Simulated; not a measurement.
Isolated molecules relaxed with PBE0-D4/def2-TZVP; ΔE leaves out vibrations. CCSD(T)/CBS adds triple-zeta CCSD(T) − MP2 to the extrapolated MP2 energy (def2 sets, frozen cores). This one scheme is used for every species. DFT in def2-TZVPP. One conformer a species, not always the lowest.

Consider the formal exchange of groups at the Si–C bond: `C[SiH2][SiH2]C=N` + `F[SiH3]` → `C[SiH2][SiH2][SiH2]F` + `C=N`.

```json
{"level": "B2PLYP", "ΔE (kJ/mol)": "-7.4"}
{"level": "SCS-MP2/def2-TZVPP", "ΔE (kJ/mol)": "-0.9"}
```

(1) What does CCSD(T)/CBS give? (Best estimate.)

Largest T1 diagnostic among the species: 0.013.

Answers

(1) The calculation gave: -9.1 kJ/mol. The listed levels differ from it by 1.7, 8.2 kJ/mol.

CCSD(T)/CBS has its own doubt, a few kJ/mol and more with outer-core shells, so smaller differences from it don't rank the levels.

Wall-clock times of runs on species here: PBE0-D4/def2-TZVP relaxation (4 runs), 2.8 to 36 s each. They ran on 2 to 4 threads of AMD EPYC 7R13 or Arm Neoverse V1 (where recorded), plus one NVIDIA H100 GPU for one of the runs. Some shared hosts and GPUs; development build.
